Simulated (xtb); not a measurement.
C6H5O, charge -1, singlet, from a rough starting geometry (a state made from the parent by changing its charge); GFN2-xTB run with xtb.

Here is a job for xtb.
```
$ xtb mol.xyz --gfn 2 --chrg -1 --opt vtight --json

# file mol.xyz
12

O      2.52678449     0.88180573     0.18299069
C      1.36660075     0.45240864     0.04306012
C      0.33820075     1.24336210    -0.59668615
C     -1.00800147     0.78906862    -0.61496351
C     -1.34803191    -0.48781358    -0.10971127
C     -0.35359808    -1.18853274     0.51110325
C      0.97946395    -0.80709972     0.63130977
H      0.55310842     2.20122212    -1.00148180
H     -1.71845433     1.33399558    -1.08913691
H     -2.32191782    -0.84747456    -0.19332426
H     -0.61212664    -2.13053726     0.97738015
H      1.65318017    -1.38603669     1.13287284
```

It wrote (shortened):

```
   ID    Z sym.   atoms
    1    8 O      1
    2    6 C      2-7
    3    1 H      8-12

           -------------------------------------------------
          |                Calculation Setup                |
           -------------------------------------------------

           -------------------------------------------------
          |                 G F N 2 - x T B                 |
           -------------------------------------------------

          ...................................................
          :                      SETUP                      :
          :.................................................:
          :  # basis functions                  33          :
          :  # atomic orbitals                  33          :
          :  # shells                           19          :
          :  # electrons                        36          :
          :  max. iterations                   250          :
          :  Hamiltonian                  GFN2-xTB          :
          :  restarted?                      false          :
          :  GBSA solvation                  false          :
          :  PC potential                    false          :
          :  electronic temp.          300.0000000     K    :
          :  accuracy                    1.0000000          :
          :  -> integral cutoff          0.2500000E+02      :
          :  -> integral neglect         0.1000000E-07      :
          :  -> SCF convergence          0.1000000E-05 Eh   :
          :  -> wf. convergence          0.1000000E-03 e    :
          :  Broyden damping             0.4000000          :
          :  net charge                         -1          :
          :  unpaired electrons                  0          :
          ...................................................

 iter      E             dE          RMSdq      gap      omega  full diag
   1    -19.8912177 -0.198912E+02  0.477E+00    3.66       0.0  T
   2    -19.9451252 -0.539074E-01  0.232E+00    2.90       1.0  T
   3    -19.9429855  0.213969E-02  0.150E+00    3.08       1.0  T
   4    -19.9536291 -0.106436E-01  0.533E-01    2.99       1.0  T
   5    -19.9547937 -0.116466E-02  0.932E-02    3.01       1.0  T
   6    -19.9548196 -0.258460E-04  0.581E-02    3.01       1.0  T
   7    -19.9548273 -0.769669E-05  0.222E-02    3.01       1.3  T
   8    -19.9548289 -0.160118E-05  0.949E-03    3.01       3.0  T
   9    -19.9548296 -0.683791E-06  0.304E-03    3.01       9.5  T
[...]
         :: total energy             -19.630334432963 Eh    ::
 * total energy  :   -19.6303344 Eh     change       -0.2584777E-09 Eh
 * total energy  :   -19.6440880 Eh     change       -0.1375355E-01 Eh
 * total energy  :   -19.6456314 Eh     change       -0.1543380E-02 Eh
 * total energy  :   -19.6457761 Eh     change       -0.1447301E-03 Eh
 * total energy  :   -19.6457981 Eh     change       -0.2200168E-04 Eh
 * total energy  :   -19.6458007 Eh     change       -0.2562809E-05 Eh
 * total energy  :   -19.6458013 Eh     change       -0.6548970E-06 Eh
 * total energy  :   -19.6458014 Eh     change       -0.7774265E-07 Eh
   *** GEOMETRY OPTIMIZATION CONVERGED AFTER 8 ITERATIONS ***
         :: total energy             -19.645801394891 Eh    ::
[...]
    10   1 H        0.925    -0.046     3.998     3.127
    11   1 H        0.925    -0.042     3.898     3.087
    12   1 H        0.925    -0.025     3.531     2.939

 Mol. C6AA /au·bohr⁶  :       2212.514648
 Mol. C8AA /au·bohr⁸  :      52914.070342
 Mol. α(0) /au        :         74.984096

Wiberg/Mayer (AO) data.
largest (>0.10) Wiberg bond orders for each atom

 ---------------------------------------------------------------------------
     #   Z sym  total        # sym  WBO       # sym  WBO       # sym  WBO
 ---------------------------------------------------------------------------
     1   8 O    1.786 --     2 C    1.467     7 C    0.105     3 C    0.105
     2   6 C    3.971 --     1 O    1.467     7 C    1.205     3 C    1.205
     3   6 C    3.976 --     4 C    1.517     2 C    1.205     8 H    0.972
                             1 O    0.105
     4   6 C    3.986 --     3 C    1.517     5 C    1.387     9 H    0.969
     5   6 C    3.966 --     6 C    1.387     4 C    1.387    10 H    0.971
     6   6 C    3.986 --     7 C    1.516     5 C    1.387    11 H    0.969
     7   6 C    3.976 --     6 C    1.516     2 C    1.205    12 H    0.972
                             1 O    0.105
     8   1 H    0.999 --     3 C    0.972
     9   1 H    0.998 --     4 C    0.969
    10   1 H    0.998 --     5 C    0.971
    11   1 H    0.998 --     6 C    0.969
    12   1 H    0.999 --     7 C    0.972
 ---------------------------------------------------------------------------

Topologies differ in total number of bonds
Writing topology from bond orders to xtbtopo.mol

molecular dipole:
                 x           y           z       tot (Debye)
 q only:       -2.107      -0.747      -0.118
   full:       -2.430      -0.861      -0.139       6.563
molecular quadrupole (traceless):
                xx          xy          yy          xz          yz          zz
 q only:      -13.152      -7.075       3.914      -2.192       1.758       9.238
  q+dip:      -13.884      -7.915       5.805      -1.259      -0.821       8.080
   full:      -14.719      -8.172       5.333      -1.853       0.441       9.386

optimized geometry written to: xtbopt.xyz

           -------------------------------------------------
          | TOTAL ENERGY              -19.645801394891 Eh   |
          | GRADIENT NORM               0.000097456800 Eh/α |
          | HOMO-LUMO GAP               3.256018769116 eV   |
           -------------------------------------------------
```
